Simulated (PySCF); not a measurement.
Precursor series Zn NH2-N(CH3)2. Gas-phase values, no solvent. One relaxed conformer stands for each flexible species; it need not be the lowest.

Method: TPSSh-D3(BJ)/def2-TZVP // PBE-D3(BJ)/def2-SVP run with PySCF. 

```tsv
species	mean distance from the central atom to its bonded neighbours (Å)	charge on the central atom (meta-Löwdin) (e)	charge on the central atom (Mulliken) (e)
0 of 2 NH2 replaced by N(CH3)2	1.830	1.12	…
1 of 2 NH2 replaced by N(CH3)2	1.823	1.12	…
2 of 2 NH2 replaced by N(CH3)2	1.814	1.12	0.16
```

Task: Complete the blanks.

Result: 
- 0 of 2 NH2 replaced by N(CH3)2, charge on the central atom (Mulliken) (e): 0.43
- 1 of 2 NH2 replaced by N(CH3)2, charge on the central atom (Mulliken) (e): 0.30
